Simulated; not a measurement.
Results of a calculation; reference values are marked as such.
Db, configuration [Rn] 5f14 6d3 7s2 (the NIST ground configuration).

Level of theory: Dirac Kohn-Sham, LDA (Slater exchange, Perdew-Wang correlation), spin-unpolarised, spherical densities, finite nucleus; open shells are shared between the two j in proportion to 2j + 1; Fermi nuclear charge, rms radius 5.96 fm (estimated from 0.836 A^(1/3) + 0.57 fm) (a radial shooting solver on a logarithmic mesh with Libxc functionals).

Energy parts (eV):
part                       energy
total                 -1080296.08
kinetic                1444198.38
electron-nucleus      -2902145.12
Hartree                 393922.39
exchange-correlation    -16271.72

Orbitals (lengths in bohr, moments of r in powers of bohr):
| orbital | occ. | eigenvalue (eV) | <r^4> | <r> |
|---|---|---|---|---|
| 1s1/2 | 2 | -160961.2 | 9.365e-08 | 0.01107 |
| 2s1/2 | 2 | -31714.91 | 0.00001176 | 0.04550 |
| 2p1/2 | 2 | -30803.68 | 6.352e-06 | 0.03593 |
| 2p3/2 | 4 | -23240.27 | 0.00001576 | 0.04810 |
| 3s1/2 | 2 | -8331.659 | 0.0004192 | 0.1196 |
| 3p1/2 | 2 | -7895.951 | 0.0003438 | 0.1112 |
| 3p3/2 | 4 | -6094.650 | 0.0006630 | 0.1329 |
| 3d3/2 | 4 | -5407.895 | 0.0004049 | 0.1136 |
| 3d5/2 | 6 | -5076.068 | 0.0004823 | 0.1197 |
| 4s1/2 | 2 | -2282.697 | 0.008022 | 0.2571 |
| 4p1/2 | 2 | -2074.960 | 0.007853 | 0.2532 |
| 4p3/2 | 4 | -1575.167 | 0.01395 | 0.2939 |
| 4d3/2 | 4 | -1248.261 | 0.01358 | 0.2863 |
| 4d5/2 | 6 | -1162.391 | 0.01571 | 0.2976 |
| 4f5/2 | 6 | -731.4272 | 0.01375 | 0.2782 |
| 4f7/2 | 8 | -706.8968 | 0.01472 | 0.2835 |
| 5s1/2 | 2 | -547.2078 | 0.1238 | 0.5159 |
| 5p1/2 | 2 | -458.0769 | 0.1392 | 0.5279 |
| 5p3/2 | 4 | -322.1425 | 0.2511 | 0.6119 |
| 5d3/2 | 4 | -191.8457 | 0.3638 | 0.6596 |
| 5d5/2 | 6 | -172.0507 | 0.4296 | 0.6872 |
| 6s1/2 | 2 | -83.3534 | 2.753 | 1.114 |
| 6p1/2 | 2 | -55.0028 | 4.159 | 1.220 |
| 6p3/2 | 4 | -32.2761 | 9.607 | 1.492 |
| 5f5/2 | 6 | -24.9800 | 1.727 | 0.8893 |
| 5f7/2 | 8 | -21.6392 | 2.001 | 0.9164 |
| 7s1/2 | 2 | -6.5689 | 193.2 | 3.119 |
| 6d3/2 | 1.2 | -3.8806 | 99.14 | 2.396 |
| 6d5/2 | 1.8 | -2.7386 | 161.1 | 2.661 |

The highest occupied level is 6d5/2 at -2.739 eV. Summed over all electrons, <r^2> = 87.28 bohr^2, which gives a Langevin (diamagnetic) susceptibility term of -69.1 x 10^-6 cm^3/mol. The density falls to 0.001 e/bohr^3 at r = 4.90 bohr. The electron density at the nucleus is 1.869e+07 e/bohr^3.

Time and hardware: the calculation behind this took 0.12 s on one thread (processor not recorded).
